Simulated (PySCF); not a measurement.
## Ionisation energy of Fr⁷⁷⁺ by level of theory

Fr⁷⁷⁺ [Ne] → Fr⁷⁸⁺ [He] 2s2 2p5 [2p1/2^2 2p3/2^3, M_J = 3/2], as a difference of total energies. Calculation: PySCF 2.14, in an uncontracted even-tempered set (16 s from 69 bohr⁻², ratio 2.4; 13 p from 90 bohr⁻², ratio 2.4; 5 d from 310 bohr⁻², ratio 2.6; 4 f from 460 bohr⁻², ratio 2.6); the two-component X2C-1e Hamiltonian. Correlated levels: nothing frozen; the 22 highest virtual spinors dropped. "Screened" scales the spin-orbit matrix elements by Boettger's factors to mimic the two-electron term; Breit and QED terms are absent.

| method | ionisation energy (eV) |
| --- | --- |
| GHF (spin-free) | 23166.3 |
| GMP2 (spin-free) | 23168.1 |
| GHF (screened spin-orbit) | 22359.4 |
| GMP2 (screened spin-orbit) | 22361.1 |

For this ion Breit and QED terms and the two-electron picture change, all absent here, outweigh the correlation shift from GHF to GMP2.

The spin-free rows lack the spin-orbit shift.

For comparison: 22330 ± 120 eV (theoretical estimate listed by NIST; NIST Atomic Spectra Database, ionization energies).
